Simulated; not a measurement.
Reactions of CBClFNO (`O=C=NB(F)Cl`).

Isolated molecules relaxed with PBE0-D4/def2-TZVP; ΔE leaves out vibrations. CCSD(T)/CBS is the MP2 limit (def2-TZVPP, def2-QZVPP) plus CCSD(T) − MP2 in def2-TZVPP, frozen cores. This one scheme is used for every species. Functionals use def2-TZVPP. B3LYP here is the variant with VWN-RPA as its local correlation; programs differ in this. def2 core potentials past Kr. For Ge, Hf, In outer-core shells are correlated without core-valence functions, which leaves a few kJ/mol of doubt a bond. Scalar relativity is left out up to krypton. Each species was taken in one conformer, which may not be the lowest.

```csv
reaction,B3LYP-D4 (kcal/mol)
`O=C=NB(F)Cl` + `[NH2][GeH3]` → `NB(F)Cl` + `O=C=[N][GeH3]`,-15.5
`O=C=NB(F)Cl` + `OC(F)(F)F` → `FB(Cl)OC(F)(F)F` + `N=C=O`,-0.1
`O=C=NB(F)Cl` + `BP[SiH](C)F` → `BPB(F)Cl` + `C[SiH](F)N=C=O`,-0.5
`O=C=NB(F)Cl` + `[OH][Hf]([OH])([OH])[F]` → `FB(F)Cl` + `O=C=[N][Hf]([OH])([OH])[OH]`,1.0
`O=C=NB(F)Cl` + `O[SiH3]` → `FB(Cl)O[SiH3]` + `N=C=O`,-7.9
`O=C=NB(F)Cl` + `FC(F)(F)O[SiH3]` → `FB(Cl)OC(F)(F)F` + `O=C=N[SiH3]`,-0.7
`O=C=NB(F)Cl` + `[Cl][In]([Cl])[GeH3]` → `F[B](Cl)[GeH3]` + `O=C=[N][In]([Cl])[Cl]`,34.2
`O=C=NB(F)Cl` + `O=C[SiH]([SiH3])Cl` → `O=C=NB(Cl)Cl` + `O=C[SiH](F)[SiH3]`,7.6
`O=C=NB(F)Cl` + `CCB(C)F` → `CB(Cl)N=C=O` + `CCB(F)F`,-6.0
`O=C=NB(F)Cl` + `CO[SiH](C)Cl` → `COB(F)Cl` + `C[SiH](Cl)N=C=O`,-6.8
```

(1) Give the CCSD(T)/CBS values in the same order. (Estimate.)

Largest T1 diagnostic: 0.018, for `N=C=O`.

Answers

(1) The program gave: -16.0, -0.8, -1.4, -0.8, -8.2, -1.3, 29.6, 7.4, -6.6, -7.6 kcal/mol.

Wall times of runs on species here (4 to 13 atoms): PBE0-D4/def2-TZVPP single point (29 runs), 1 to 5.5 s each on 2 to 4 threads; PBE0-D4/def2-TZVP vibrational analysis (27 runs), 16 s to 4.1 min each on 2 to 4 threads, plus one NVIDIA H100 GPU for one of the runs. They ran on various AMD EPYC, Arm Neoverse and Intel Xeon processors (where recorded). Some hosts and some GPUs were shared with other jobs. The program was a development build.
